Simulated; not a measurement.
Reading a saddle point

A first-order saddle point of CH8SeSi, singlet, PBE0-D4/def2-TZVP, with one imaginary mode of 1061i cm⁻¹:

```csv
atom,x (Å),y (Å),z (Å)
Si1,-0.4522,0.1534,-0.2421
H2,0.3111,-1.2938,0.2861
H3,-1.8254,-0.3785,-0.3587
H4,-0.1696,1.3490,-1.0801
C5,-0.0727,0.7752,1.4885
H6,0.3712,-1.4613,-0.6531
Se7,0.2261,-1.2332,-2.4802
H8,-0.3622,0.0664,2.2668
H9,-0.6096,1.7179,1.6441
H10,0.9947,0.9880,1.5961
H11,1.5885,-0.6832,-2.4674
```

Program: an electronic-structure code. Basis: def2-TZVPP and def2-QZVPP. Cores are frozen in the correlated methods. Filled d shells of the heavier atoms are correlated. The def2 sets are not built for correlating such inner shells, so the correlated values are less sure here. Extrapolation: Hartree–Fock as exp(−7.88 √X), correlation as X^−2.97.

Problem. Which contacts change along the imaginary mode, and what lies on either side? (A judgement: the text doesn't fix the answer.)

Solution. Computed: The step is CH₆Si ([CH3][SiH3]) + H₂Se → CH₆SeSi ([CH3][SiH2][SeH]) + H₂, with the molecules in contact on both sides. Shortening one way: Si1–Se7, H2–H6; lengthening the same way: Si1–H2, H6–Se7.
```tsv
pair	one side (Å)	saddle (Å)	other side (Å)
Si1–Se7	3.92	2.72	2.29
H2–H6	3.20	0.96	0.75
Si1–H2	1.49	1.72	4.50
H6–Se7	1.47	1.85	3.31
```

Problem. Which side is lower, and how far does the saddle lie above each? (To be estimated.)

Solution. Computed: The side with Si1–Se7, H2–H6 short is lower by 0.458 eV; the saddle lies 2.546 eV above it and 2.088 eV above the other (CCSD(T) at an estimated basis limit (MP2 extrapolated from triple and quadruple zeta, plus CCSD(T) − MP2 in triple zeta); electronic energies).

The T1 diagnostic stays at or below 0.012.

Labels in which every atom is bracketed show which atoms are joined, not bond orders.

For scale, one of the runs: CCSD(T)/def2-TZVPP, 233 basis functions, launched by `dft run in.yaml --threads 4 --pin off --events-out ev --progress --plain --max-ram 9574MiB`. Time: 2 min of wall clock on 4 CPU threads of an Arm Neoverse V1; the host was shared. Peak host memory: 4 GiB.
